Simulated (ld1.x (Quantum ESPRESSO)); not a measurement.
Scattering properties, PAW potential for antimony

Sb, PAW, made with ld1.x (Quantum ESPRESSO) 7.5 (LDA (PZ), scalar-relativistic). Core [Ar] 3d10, reference 4s2 4p6 4d10 5s2 5p3. Waves: 4s (bound): rcut 1.20, rcutus 1.45 bohr; 5s (bound): rcut 1.20, rcutus 1.45 bohr; 4p (bound): rcut 1.40, rcutus 1.50 bohr; 5p (bound): rcut 1.40, rcutus 1.50 bohr; 4d (bound): rcut 1.40, rcutus 1.80 bohr; 4d channel at 1.65 Ry: rcut 1.40, rcutus 1.80 bohr. Local part: all-electron potential smoothed inside 1.15 bohr (lloc = -1). Core correction: a·sin(br)/r model core, default radius (ld1.x builds one for every PAW set, though the input has nlcc=.false.). Augmentation charge: BESSEL, radius 0.90 bohr.

The phase is arctan(r·u′/u) with u = r·R(r), unwrapped; energies in Ry, scanned from -13 to 5 Ry. A pole is an energy at which the radial function vanishes at the test radius. The pseudo phase is shifted by a multiple of π to meet the all-electron one at the reference energy, and phase errors are pseudo minus all-electron; the curves can meet again beyond the range given. Levels narrower than the energy grid can be missing from the lists of poles.

| channel | radius (bohr) | reference energy (Ry) | poles, all-electron | poles, pseudo | unbroken range about the reference energy with phases within 0.05 rad | phase error 1 Ry above the reference energy (rad) |
| --- | --- | --- | --- | --- | --- | --- |
| s | 1.94 | -0.96 | -10.87, 3.70 | -10.87, 3.72 | the whole range | +0.000 |
| p | 1.94 | -0.37 | -7.37 | -7.37 | the whole range | -0.003 |
| d | 1.94 | -2.47 | -2.08 | -2.08 | the whole range | -0.001 |

The ghost test of this file was not conclusive. Its overlap operator is not positive definite in a basis up to 400 Ry (lowest eigenvalue p -0.16), so the file is unfit for use: the generalised eigenproblem breaks down once the basis is large enough, and its test numbers describe a broken file.

Phases in the s channel:

```json
{"E (Ry)": "-13.00", "all-electron": "1.407", "pseudo": "1.407"}
{"E (Ry)": "-12.52", "all-electron": "1.402", "pseudo": "1.402"}
{"E (Ry)": "-12.04", "all-electron": "1.394", "pseudo": "1.394"}
{"E (Ry)": "-11.56", "all-electron": "1.379", "pseudo": "1.379"}
{"E (Ry)": "-11.08", "all-electron": "1.287", "pseudo": "1.287"}
{"E (Ry)": "-10.60", "all-electron": "-1.708", "pseudo": "-1.708"}
{"E (Ry)": "-10.12", "all-electron": "-1.737", "pseudo": "-1.737"}
{"E (Ry)": "-9.64", "all-electron": "-1.749", "pseudo": "-1.749"}
{"E (Ry)": "-9.16", "all-electron": "-1.758", "pseudo": "-1.758"}
{"E (Ry)": "-8.68", "all-electron": "-1.767", "pseudo": "-1.767"}
{"E (Ry)": "-8.20", "all-electron": "-1.776", "pseudo": "-1.776"}
{"E (Ry)": "-7.72", "all-electron": "-1.786", "pseudo": "-1.786"}
{"E (Ry)": "-7.24", "all-electron": "-1.797", "pseudo": "-1.796"}
{"E (Ry)": "-6.76", "all-electron": "-1.809", "pseudo": "-1.809"}
{"E (Ry)": "-6.28", "all-electron": "-1.823", "pseudo": "-1.823"}
{"E (Ry)": "-5.80", "all-electron": "-1.839", "pseudo": "-1.839"}
{"E (Ry)": "-5.32", "all-electron": "-1.858", "pseudo": "-1.858"}
{"E (Ry)": "-4.84", "all-electron": "-1.881", "pseudo": "-1.881"}
{"E (Ry)": "-4.36", "all-electron": "-1.911", "pseudo": "-1.911"}
{"E (Ry)": "-3.88", "all-electron": "-1.949", "pseudo": "-1.948"}
{"E (Ry)": "-3.40", "all-electron": "-1.999", "pseudo": "-1.999"}
{"E (Ry)": "-2.92", "all-electron": "-2.071", "pseudo": "-2.071"}
{"E (Ry)": "-2.44", "all-electron": "-2.179", "pseudo": "-2.179"}
{"E (Ry)": "-1.96", "all-electron": "-2.357", "pseudo": "-2.356"}
{"E (Ry)": "-1.48", "all-electron": "-2.672", "pseudo": "-2.672"}
{"E (Ry)": "-1.00", "all-electron": "-3.197", "pseudo": "-3.197"}
{"E (Ry)": "-0.52", "all-electron": "-3.761", "pseudo": "-3.760"}
{"E (Ry)": "-0.04", "all-electron": "-4.124", "pseudo": "-4.124"}
{"E (Ry)": "0.44", "all-electron": "-4.328", "pseudo": "-4.327"}
{"E (Ry)": "0.92", "all-electron": "-4.450", "pseudo": "-4.450"}
{"E (Ry)": "1.40", "all-electron": "-4.530", "pseudo": "-4.530"}
{"E (Ry)": "1.88", "all-electron": "-4.587", "pseudo": "-4.587"}
{"E (Ry)": "2.36", "all-electron": "-4.630", "pseudo": "-4.630"}
{"E (Ry)": "2.84", "all-electron": "-4.664", "pseudo": "-4.664"}
{"E (Ry)": "3.32", "all-electron": "-4.693", "pseudo": "-4.692"}
{"E (Ry)": "3.80", "all-electron": "-4.717", "pseudo": "-4.716"}
{"E (Ry)": "4.28", "all-electron": "-4.739", "pseudo": "-4.738"}
{"E (Ry)": "4.76", "all-electron": "-4.760", "pseudo": "-4.758"}
```

Cost: the run behind this took 3.6 s on one thread (processor not recorded).
